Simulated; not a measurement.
Values are calculated unless marked as measured or tabulated.
O III, 6 electrons, occupied as [He] 2s2 2p2.

Code: a radial shooting solver on a logarithmic mesh with Libxc functionals. Model: non-relativistic Kohn-Sham, r2SCAN, spin-polarised, spherical densities, point nucleus; open shells are filled with parallel spins first; meta-GGA in the generalised Kohn-Sham scheme.

Energy parts (eV):
| part | energy |
|---|---|
| total | -1992.538 |
| kinetic | 1988.636 |
| electron-nucleus | -4508.951 |
| Hartree | 729.512 |
| exchange-correlation | -201.734 |

Orbitals (lengths in bohr, moments of r in powers of bohr):
1s up: occ. 1; eigenvalue (eV) -563.4272; <1/r> 7.623; <r> 0.1996
1s down: occ. 1; eigenvalue (eV) -561.1282; <1/r> 7.649; <r> 0.1986
2s up: occ. 1; eigenvalue (eV) -61.8925; <1/r> 1.428; <r> 1.017
2s down: occ. 1; eigenvalue (eV) -55.6365; <1/r> 1.371; <r> 1.051
2p up: occ. 2; eigenvalue (eV) -45.7628; <1/r> 1.321; <r> 0.9857
2p down: occ. 0; eigenvalue (eV) -39.2492; <1/r> 1.263; <r> 1.040

The highest occupied level is 2p up at -45.763 eV. The electron density at the nucleus is 316.1 e/bohr^3. Virial ratio -V/T = 2.00196.

The calculation behind this took 0.1 s on one thread (processor not recorded).
